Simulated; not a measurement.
The numbers below are computed, except where a source is named.
Correlation energies from several functionals, in hartree. Species: Cr [Ar] 3d5 4s1; Bh [Rn] 5f14 6d5 7s2; Ge14+ [Ar]; Po4+ [Hg]. Code: a radial shooting solver on a logarithmic mesh with Libxc functionals. Model: non-relativistic Kohn-Sham, r2SCAN, spin-polarised, spherical densities, point nucleus; meta-GGA in the generalised Kohn-Sham scheme. Every spin shell is full or empty, so the densities are truly spherical. Functionals are evaluated on that one density, not self-consistently.

functional        Cr       Bh     Ge14+     Po4+
PW92         -1.9384  -11.541   -1.8415  -8.5828
VWN5         -1.9482  -11.586   -1.8499  -8.6175
PZ           -1.9282  -11.552   -1.8409  -8.5913
PBE         -0.98538  -6.9797  -0.83259  -5.0439
PBEsol       -1.1373  -7.7621  -0.97022  -5.6401
PW91         -1.0755  -7.4608  -0.93830  -5.4152
AM05         -1.7768  -10.945   -1.6831  -8.0978
TPSS        -0.98554  -6.9725  -0.83739  -5.0424
revTPSS      -1.0043  -7.0226  -0.84934  -5.0811
r2SCAN       -1.0006  -7.0476  -0.82957  -5.0788

Timing: 4 timed runs behind this took 0.18 to 0.57 s of wall time each, on one thread (processor not recorded).
